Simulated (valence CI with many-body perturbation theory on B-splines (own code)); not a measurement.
# Rn¹³⁺: E2, M1 decay

Level of theory: relativistic CI+MBPT: five valence electrons over a frozen Dirac-Fock core [Xe] 4f14, a basis of 7 s, 7 p, 8 d, 6 f, 4 g, 1 h functions for each j, with the one-electron correlation potential Σ1, the two-electron term Σ2, the three-electron term Σ3, Breit, model QED; selected CI, second order for the rest (own B-spline code, finite nucleus).

No measured spectrum was set against this ion. As an estimate, terms of the open shell hold to 2 to 4 % of their energy, and close levels can change places. Among the levels kept, up to 340 cm⁻¹ of a level comes from second order outside the variational space, and about a tenth of that is noise between levels of different J, which matters for small intervals. The list stops below the first excitations out of the core. Only levels of the ground parity were solved; by the run's estimate the other parity begins above the list, which can be wrong where configurations are misplaced.

Lines 1 to 50 of 120 in falling wavelength, among levels below 478900 cm⁻¹, chosen from the decays that carry over 1 % of a level's rate. Wavelengths and rates use the calculated energies, so an error of 2000 cm⁻¹ moves a line at 1084 nm by 22 % and its rate by three times that or more. Electric multipoles are in the length gauge, E1 and E2 with the static RPA response of the core. Weak lines are less certain than strong ones. Lines between different terms over intervals too small for the method are left out, as are lines whose strength nearly cancels. Branching is blank where the lifetime is uncertain.

Levels are named by their leading jj configuration (3d3/2^4 stands for four electrons in 3d with j = 3/2), which in mixed levels can hold well under half, so a name can repeat and another be missing. Letters in brackets count levels of one name in rising energy.

```tsv
λ vac (nm)	Upper	Lower	Type	A (s⁻¹)	Branch %
2676	(5d3/2^3 5d5/2^2) J=11/2	(5d3/2^3 5d5/2^2) J=7/2 [a]	E2	1.64e-07	
2283	(5d3/2^3 5d5/2^2) J=9/2	(5d3/2^3 5d5/2^2) J=11/2	M1	1.08e+00	11.2
1232	(5d3/2^3 5d5/2^2) J=9/2	(5d3/2^3 5d5/2^2) J=7/2 [a]	M1	8.06e+00	83.5
1206	(5d3/2^2 5d5/2^3) J=13/2	(5d3/2^2 5d5/2^3) J=11/2	M1	3.95e+00	1.9
1181	(5d3/2^3 5d5/2^2) J=5/2 [b]	(5d3/2^3 5d5/2^2) J=3/2 [a]	M1	7.17e+00	1.7
1084	(5d3/2^3 5d5/2^2) J=7/2 [b]	(5d3/2^3 5d5/2^2) J=5/2 [b]	M1	7.70e+00	8.2
905.0	(5d3/2^2 5d5/2^3) J=7/2 [b]	(5d3/2^2 5d5/2^3) J=5/2 [b]	M1	6.24e+00	1.0
879.6	(5d3/2^3 5d5/2^2) J=1/2	(5d3/2^3 5d5/2^2) J=3/2 [a]	M1	4.94e+01	97.8
645.0	(5d3/2^2 5d5/2^3) J=5/2 [b]	(5d3/2^3 5d5/2^2) J=3/2 [b]	M1	2.81e+01	1.6
584.6	(5d3/2^3 5d5/2^2) J=7/2 [a]	(5d3/2^3 5d5/2^2) J=5/2 [a]	M1	7.11e+01	12.5
534.2	(5d3/2^2 5d5/2^3) J=3/2 [a]	(5d3/2^2 5d5/2^3) J=5/2 [a]	M1	6.06e+01	1.8
533.9	(5d3/2^2 5d5/2^3) J=7/2 [b]	(5d3/2^2 5d5/2^3) J=9/2 [a]	M1	9.36e+00	1.5
521.9	(5d3/2^2 5d5/2^3) J=3/2 [b]	(5d3/2^2 5d5/2^3) J=3/2 [a]	M1	2.06e+01	2.1
516.8	(5d3/2^3 5d5/2^2) J=7/2 [b]	(5d3/2^3 5d5/2^2) J=7/2 [a]	M1	2.67e+01	28.3
466.0	(5d3/2^2 5d5/2^3) J=9/2 [c]	(5d3/2^2 5d5/2^3) J=7/2 [b]	M1	1.31e+01	1.4
456.4	(5d3/2^3 5d5/2^2) J=3/2 [b]	(5d3/2^3 5d5/2^2) J=1/2	M1	1.72e+01	3.7
427.3	(5d3/2^2 5d5/2^3) J=9/2 [a]	(5d3/2^3 5d5/2^2) J=7/2 [b]	M1	1.04e+02	11.3
425.5	(5d3/2^2 5d5/2^3) J=9/2 [c]	(5d3/2^2 5d5/2^3) J=9/2 [b]	M1	1.23e+02	12.8
418.5	(5d3/2^2 5d5/2^3) J=1/2 [b]	(5d3/2^2 5d5/2^3) J=3/2 [a]	M1	1.03e+02	4.7
415.3	(5d3/2^2 5d5/2^3) J=7/2 [b]	(5d3/2^2 5d5/2^3) J=7/2 [a]	M1	4.82e+01	7.8
403.1	(5d3/2^3 5d5/2^2) J=3/2 [b]	(5d3/2^3 5d5/2^2) J=5/2 [b]	M1	4.06e+01	8.7
390.5	(5d3/2^2 5d5/2^3) J=5/2 [c]	(5d3/2^2 5d5/2^3) J=7/2 [a]	M1	2.72e+01	1.2
367.3	(5d3/2^3 5d5/2^2) J=5/2 [b]	(5d3/2^3 5d5/2^2) J=5/2 [a]	M1	4.01e+02	97.3
366.5	(5d3/2^2 5d5/2^3) J=7/2 [a]	(5d3/2^3 5d5/2^2) J=5/2 [b]	M1	2.17e+02	16.4
356.1	(5d3/2^2 5d5/2^3) J=5/2 [c]	(5d3/2^3 5d5/2^2) J=3/2 [b]	M1	2.65e+02	11.4
342.7	(5d3/2^3 5d5/2^2) J=5/2 [a]	(5d3/2^4 5d5/2) J=5/2	M1	9.29e+02	100.0
341.4	(5d3/2^2 5d5/2^3) J=7/2 [a]	(5d3/2^3 5d5/2^2) J=9/2	M1	3.25e+02	24.6
339.7	(5d3/2^2 5d5/2^3) J=5/2 [a]	(5d3/2^3 5d5/2^2) J=7/2 [a]	M1	2.45e+02	8.6
329.3	(5d3/2 5d5/2^4) J=7/2 [a]	(5d3/2^2 5d5/2^3) J=5/2 [c]	M1	1.68e+02	4.3
321.7	(5d3/2^2 5d5/2^3) J=5/2 [b]	(5d3/2^3 5d5/2^2) J=7/2 [b]	M1	1.60e+02	9.2
318.9	(5d3/2^2 5d5/2^3) J=1/2 [a]	(5d3/2^3 5d5/2^2) J=1/2	M1	6.89e+02	40.6
312.8	(5d3/2^2 5d5/2^3) J=11/2	(5d3/2^3 5d5/2^2) J=9/2	M1	1.47e+02	15.2
308.8	(5d3/2^2 5d5/2^3) J=3/2 [b]	(5d3/2^3 5d5/2^2) J=3/2 [b]	M1	1.09e+01	1.1
300.5	(5d3/2^3 5d5/2^2) J=3/2 [b]	(5d3/2^3 5d5/2^2) J=3/2 [a]	M1	8.84e+01	19.0
297.8	(5d3/2^2 5d5/2^3) J=5/2 [c]	(5d3/2^2 5d5/2^3) J=5/2 [a]	M1	3.41e+01	1.5
297.5	(5d3/2 5d5/2^4) J=5/2 [a]	(5d3/2^2 5d5/2^3) J=3/2 [a]	M1	2.76e+02	4.8
294.7	(5d3/2 5d5/2^4) J=7/2 [a]	(5d3/2^2 5d5/2^3) J=9/2 [b]	M1	1.97e+02	5.0
284.7	(5d3/2^2 5d5/2^3) J=3/2 [a]	(5d3/2^3 5d5/2^2) J=1/2	M1	9.13e+01	2.7
284.2	(5d3/2 5d5/2^4) J=3/2 [a]	(5d3/2^2 5d5/2^3) J=5/2 [c]	M1	1.13e+02	2.4
275.1	(5d3/2^2 5d5/2^3) J=11/2	(5d3/2^3 5d5/2^2) J=11/2	M1	8.19e+02	84.8
267.3	(5d3/2^2 5d5/2^3) J=7/2 [a]	(5d3/2^3 5d5/2^2) J=7/2 [a]	M1	4.64e+02	35.1
264.0	(5d3/2^2 5d5/2^3) J=3/2 [b]	(5d3/2^2 5d5/2^3) J=5/2 [a]	M1	1.09e+02	10.9
262.9	(5d3/2^2 5d5/2^3) J=3/2 [a]	(5d3/2^3 5d5/2^2) J=5/2 [b]	M1	3.61e+02	10.6
261.2	(5d3/2 5d5/2^4) J=11/2	(5d3/2^2 5d5/2^3) J=9/2 [b]	M1	2.17e+02	6.3
256.3	(5d3/2^2 5d5/2^3) J=9/2 [a]	(5d3/2^3 5d5/2^2) J=11/2	M1	3.25e+02	35.2
249.4	(5d3/2^2 5d5/2^3) J=9/2 [b]	(5d3/2^3 5d5/2^2) J=7/2 [b]	M1	1.85e+02	7.4
248.0	(5d3/2^2 5d5/2^3) J=5/2 [b]	(5d3/2^3 5d5/2^2) J=5/2 [b]	M1	8.44e+02	48.6
237.3	(5d3/2^2 5d5/2^3) J=7/2 [b]	(5d3/2^3 5d5/2^2) J=7/2 [b]	M1	1.58e+02	25.7
234.0	(5d3/2^2 5d5/2^3) J=1/2 [a]	(5d3/2^3 5d5/2^2) J=3/2 [a]	M1	9.97e+02	58.7
233.9	(5d3/2^2 5d5/2^3) J=9/2 [a]	(5d3/2^3 5d5/2^2) J=7/2 [a]	M1	4.85e+02	52.5
```

Time and hardware: the run behind this took 8.2 min of wall time on one thread of Arm Neoverse V2. The host was shared, so the time is rough.
